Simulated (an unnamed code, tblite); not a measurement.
Cost and result up the ladder for Al₉N₈H₂₄⁻, a nanocrystal cut from zinc blende AlN (hydrogen-capped) (41 atoms). Total charge -1; singlet. Geometry: PBE-D4/def2-SVP.

```xyz
41

N    -1.359   -0.365   -3.329
N     0.669    2.381   -0.722
N    -1.460   -1.309    2.500
N     0.401    1.057    2.127
N    -1.244    0.044   -0.261
N     1.365   -0.304   -1.922
N     1.083   -1.607    0.914
N     2.969    0.813    0.435
Al   -2.220    0.608   -1.812
Al   -2.542   -0.857    0.920
Al   -0.630    1.609    0.597
Al    0.530    0.043   -3.647
Al    2.149    1.289   -1.280
Al   -0.826    0.239    3.476
Al   -0.082   -2.628    2.169
Al    1.854   -0.121    1.809
Al    0.110   -1.205   -0.702
H    -1.484   -1.381   -3.182
H    -1.912   -0.142   -4.171
H     0.948    3.324   -0.415
H     0.037    2.553   -1.532
H    -2.138   -1.770    3.135
H     0.728    1.901    2.628
H     2.091   -1.010   -2.127
H     1.818   -2.298    0.684
H     3.379    1.647    0.886
H     3.795    0.219    0.259
H    -1.837    2.166   -2.138
H    -3.783    0.219   -1.854
H    -3.677    0.210    1.363
H    -3.041   -2.223    0.202
H    -1.612    2.829    0.936
H     0.627    1.642   -3.911
H     1.142   -0.943   -4.775
H     3.275    2.019   -2.169
H    -1.995    1.310    3.797
H     0.106   -0.169    4.741
H     0.814   -2.926    3.488
H    -0.625   -3.942    1.396
H     2.912   -0.388    2.988
H    -0.333   -2.536   -1.501
```

The unnamed code on 2 threads of AMD EPYC 7R13 on a shared host and a share (18 GiB) of an NVIDIA H100 80GB HBM3; xTB runs through tblite on one thread. Times are rough, summed over both states, and most runs start from the orbitals of an earlier one. PBE0-D4/def2-TZVP serves as the yardstick here, not as an exact answer. The other state is a triplet.

The xTB rows come from tblite. Single mean-field runs in def2-TZVP are fitted with def2-universal-jkfit. HOMO above LUMO, or a gap near zero within one spin, warns that the state may not be the lowest or that an electron is smeared out.

xTB has no spin-polarisation term.

```tsv
level	functions	wall time	vertical triplet (eV)	difference from PBE0-D4/def2-TZVP (eV)	remarks
GFN1-xTB	161	–	4.87	-0.67	–
GFN2-xTB	137	–	5.10	-0.43	–
PBE-D4/def2-TZVP (with forces)	725	23 s	4.58	-0.95	HOMO above zero (triplet), gap within one spin near zero (triplet)
PBE0-D4/def2-TZVP (with forces)	725	32 s	5.54	0.00	HOMO above zero (triplet)
```
